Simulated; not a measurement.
Results of a calculation; reference values are marked as such.
Task: These are the eigenvalues of the occupied orbitals of an atom or ion with whole-number occupations (eV). Code: a radial shooting solver on a logarithmic mesh with Libxc functionals. Model: scalar-relativistic Kohn-Sham, LB94 model potential, spin-polarised, spherical densities, finite nucleus; Fermi nuclear charge, rms radius of each element as measured or else 0.836 A^(1/3) + 0.57 fm.

1s: -108166.5
2s: -22854.56
2p: -19851.92
3s: -8217.385
3p: -7364.996
3d: -6608.203

Which element is it, and in what charge state? The configuration may be excited. Open shells, if any, are filled with parallel spins first.

Result: Z = 88, radium, charge +60: Ra60+ in [Ar] 3d10. The list shows which subshells hold electrons but not how many an open one holds; the 1s level, -3975 hartree, gives Z - s = 89.2 by -(Z - s)^2/2, which with screening and relativity narrows Z to a few neighbours, and the depths of the outer levels then fix element, charge and occupations together.

Run time: the calculation behind this took 0.24 s on one thread (processor not recorded).
